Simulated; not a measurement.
Reactions of FH₆NOSiSn (`N[SiH](F)[O][SnH3]`).

Gas-phase electronic energies from the program, PBE0-D4/def2-TZVP geometries. CCSD(T)/CBS is the MP2 limit (def2-TZVPP, def2-QZVPP) plus CCSD(T) − MP2 in def2-TZVPP, frozen cores. This one scheme is used for every species. def2 core potentials past Kr. For Br, Ge, Sn outer-core shells are correlated without core-valence functions, which leaves a few kJ/mol of doubt a bond. Scalar relativity is left out up to krypton. Each species was taken in one conformer, which may not be the lowest.

```
                                                                             reaction  HF/CBS(def2) (kJ/mol)  CCSD(T)/CBS(def2) (kJ/mol)
                             `N[SiH](F)[O][SnH3]` + H₂O → `N[SiH](O)F` + `[OH][SnH3]`                     23                          29
                         `N[SiH](F)[O][SnH3]` + `CBO` → `CBO[SiH](N)F` + `[OH][SnH3]`                     27                          34
                   `N[SiH](F)[O][SnH3]` + `CC1BO1` → `N[SiH2][O][SnH3]` + `CC1(F)BO1`                    225                         221
             `N[SiH](F)[O][SnH3]` + `[CH3][AlH2]` → `[CH3][AlH][SnH3]` + `N[SiH](O)F`                      6                          -7
                             `N[SiH](F)[O][SnH3]` + HBr → `[Br][SnH3]` + `N[SiH](O)F`                    -78                         -65
                          `N[SiH](F)[O][SnH3]` + CH₃SH → `CS[SiH](N)F` + `[OH][SnH3]`                     97                          77
                        `N[SiH](F)[O][SnH3]` + `O=CO` → `O=C[O][SnH3]` + `N[SiH](O)F`                     -1                          -8
`N[SiH](F)[O][SnH3]` + `N[SiH2]C[SiH2]Cl` → `N[SiH2]C[SiH](N)F` + `Cl[SiH2][O][SnH3]`                      4                           0
`N[SiH](F)[O][SnH3]` + `[NH2][GeH2][NH2]` → `[NH2][GeH2][NH][SiH](N)F` + `[OH][SnH3]`                     66                          51
```

Largest T1 diagnostic: 0.017, for `O=C[O][SnH3]`.

Wall-clock times of runs on species here (2 to 15 atoms): PBE0-D4/def2-TZVPP single point (22 runs), 0.2 to 6 s each on 2 to 4 threads, plus one NVIDIA H100 GPU for 3 of the runs; PBE0-D4/def2-TZVP vibrational analysis (14 runs), 0.8 s to 2.6 min each on 2 to 4 threads. They ran on various AMD EPYC, Arm Neoverse and Intel Xeon processors (where recorded). Some hosts and some GPUs were shared with other jobs. The program was a development build.
